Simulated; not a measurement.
The numbers below are computed, except where a source is named.
Q: Coulomb parameter of the 3d shell of the chromium ion Cr+ in the model configuration [Ar] 3d3.5 4s1.5, as a second difference U = [E(n + 0.5) + E(n - 0.5) - 2 E(n)] / (0.5)^2 with all orbitals relaxed. "Bare": the charge of the atom changes with n. "Screened": the 4s shell takes up the change at fixed total charge, which measures U(3d,3d) + U(4s,4s) - 2 U(3d,4s). Code: a radial shooting solver on a logarithmic mesh with Libxc functionals. Model: scalar-relativistic Kohn-Sham, PBE, spin-unpolarised, spherical densities, finite nucleus; Fermi nuclear charge, rms radius 3.6452 fm. Estimate both.

A: U(bare) = 13.828 eV, U(screened by 4s) = 3.406 eV, against the Slater integral F0(3d,3d) = 20.823 eV with frozen orbitals.

Timing: 5 timed runs behind this needed 0.05 to 0.06 s of wall time each (median 0.06 s), on one thread (processor not recorded).
